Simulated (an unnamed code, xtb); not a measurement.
One start relaxed at several levels (xtb for GFN2-xTB, else the unnamed code in def2-TZVP; the unnamed code runs restricted): C4H12Si (intended: SMILES CC[SiH](C)C), force-field geometry of the drawing.

```xyz
17

C     -1.2334     1.2445    -0.9172
C     -0.2307     1.4336     0.2144
Si     0.6493    -0.1690     0.6390
C      1.5975    -0.8048    -0.8392
C     -0.5791    -1.4598     1.1990
H     -1.7296     2.2134    -1.1356
H     -0.7195     0.8975    -1.8383
H     -2.0126     0.5084    -0.6275
H     -0.7589     1.8001     1.1196
H      0.5276     2.1873    -0.0850
H      1.5952     0.0924     1.7333
H      0.8898    -1.0666    -1.6520
H      2.1717    -1.7077    -0.5471
H      2.2968    -0.0204    -1.1943
H     -1.2610    -1.7140     0.3619
H     -1.1687    -1.0633     2.0507
H     -0.0343    -2.3716     1.5186
```
Charge 0, spin multiplicity 1.

Bonds are judged by distance (1.2 times the sum of covalent radii, 1.32 for bridging hydrogen, 1.5 where pieces are held stiffly; atoms across a flat four-ring of two O, N, S or halogen bridges, and doubly bridged s-block atoms, are not joined).

```csv
level,first stationary point,lowering from it (kcal/mol),final structure,point group,C–C bonds (Å),C–Si bonds (Å),C–H bonds (Å),lowest mode (cm⁻¹),"rough cost (core-s, shared machine)"
GFN2-xTB,minimum,0.0,same bonds,Cs,1.526,1.904 to 1.912,1.086 to 1.091,45,-
PBE,minimum,0.0,same bonds,Cs,1.536,1.888 to 1.896,1.100 to 1.104,64,500
PBE0,minimum,0.0,same bonds,Cs,1.527,1.876 to 1.883,1.093 to 1.096,63,1000
```

GFN2-xTB: Another start of this set ends 0.24 kcal/mol lower at this level (same bonds; that end against this one: another conformation, C–C–Si–C torsions 59/179° against 60°; C1).
PBE: Another start of this set ends 0.20 kcal/mol lower at this level (same bonds; that end against this one: another conformation, C–C–Si–C torsions 60/177° against 62°; C1).
PBE0: Another start of this set ends 0.19 kcal/mol lower at this level (same bonds; that end against this one: another conformation, C–C–Si–C torsions 60/177° against 61°; C1).
